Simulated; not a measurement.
The numbers below are computed, except where a source is named.
Species: Nb2+. Configuration: [Ar] 3d10 4p6 4d3 5d2 (not the ground configuration).

Code: a radial shooting solver on a logarithmic mesh with Libxc functionals. Model: Dirac Kohn-Sham, RPBE, spin-unpolarised, spherical densities, point nucleus; open shells fill j = l - 1/2 first.

Energy parts (Ry):
total: -7628.07192
kinetic: 7895.96605
electron-nucleus: -18315.68207
Hartree: 3027.06399
exchange-correlation: -235.41990

Orbitals (lengths in bohr, moments of r in powers of bohr):
1s1/2: occ. 2; eigenvalue (Ry) -1385.013; <r^2> 0.001757
2s1/2: occ. 2; eigenvalue (Ry) -196.3004; <r^2> 0.02937
2p1/2: occ. 2; eigenvalue (Ry) -180.3723; <r^2> 0.02224
2p3/2: occ. 4; eigenvalue (Ry) -173.3316; <r^2> 0.02361
3s1/2: occ. 2; eigenvalue (Ry) -35.26132; <r^2> 0.2245
3p1/2: occ. 2; eigenvalue (Ry) -29.26404; <r^2> 0.2235
3p3/2: occ. 4; eigenvalue (Ry) -28.12155; <r^2> 0.2340
3d3/2: occ. 4; eigenvalue (Ry) -17.54320; <r^2> 0.2225
3d5/2: occ. 6; eigenvalue (Ry) -17.33015; <r^2> 0.2259
4p1/2: occ. 2; eigenvalue (Ry) -5.19524; <r^2> 1.681
4p3/2: occ. 4; eigenvalue (Ry) -5.02190; <r^2> 1.750
4d3/2: occ. 3; eigenvalue (Ry) -2.42575; <r^2> 2.834
4d5/2: occ. 0; eigenvalue (Ry) -2.40441; <r^2> 2.868
5d3/2: occ. 2; eigenvalue (Ry) -0.76675; <r^2> 21.35
5d5/2: occ. 0; eigenvalue (Ry) -0.76384; <r^2> 21.49

The highest occupied level is 5d3/2 at -10.432 eV. The configuration is held as typed, so some empty levels lie below it. The density falls to 0.001 e/bohr^3 at r = 5.42 bohr. Summed over all electrons, <r^2> = 65.84 bohr^2, which gives a Langevin (diamagnetic) susceptibility term of -52.1 x 10^-6 cm^3/mol.

Cost: the calculation behind this took 0.17 s on one thread (processor not recorded).
